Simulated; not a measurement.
Values are calculated unless marked as measured or tabulated.
All-electron atom: C3+ in [He] 2s0.5 2p0.5 (fractional occupations, a model configuration).

Code: a radial shooting solver on a logarithmic mesh with Libxc functionals. Model: non-relativistic Kohn-Sham, PBEsol, spin-polarised, spherical densities, point nucleus; open shells are filled with parallel spins first.

Energy parts (hartree):
| part | energy |
|---|---|
| total | -34.42759 |
| kinetic | 34.35886 |
| electron-nucleus | -74.39297 |
| Hartree | 9.38365 |
| exchange-correlation | -3.77713 |

Orbitals (lengths in bohr, moments of r in powers of bohr; r(90%) holds 90 % of the orbital's charge):
orbital  occ.  eigenvalue (hartree)  r(90%)     <r>    <r^2>    <r^4>
1s up       1             -12.12070   0.485  0.2703  0.09882  0.02567
1s down     1             -12.08266   0.483  0.2696  0.09826  0.02526
2s up     0.5              -2.09392    1.96   1.278    1.910    6.165
2p up     0.5              -1.79721    1.93   1.195    1.729    5.733

The highest occupied level is 2p up at -48.905 eV. The electron density at the nucleus is 124.4 e/bohr^3. The density falls to 0.001 e/bohr^3 at r = 2.44 bohr. Virial ratio -V/T = 2.00200. The spin density at the nucleus is 2.300 e/bohr^3 (1s -0.126, 2s 2.426), a Fermi contact field of 121 T. Summed over all electrons, <r^2> = 2.016 bohr^2, which gives a Langevin (diamagnetic) susceptibility term of -1.6 x 10^-6 cm^3/mol. Spin moment in Bohr magnetons: 1.

The calculation behind this needed 0.06 s (wall time) on one thread (processor not recorded).
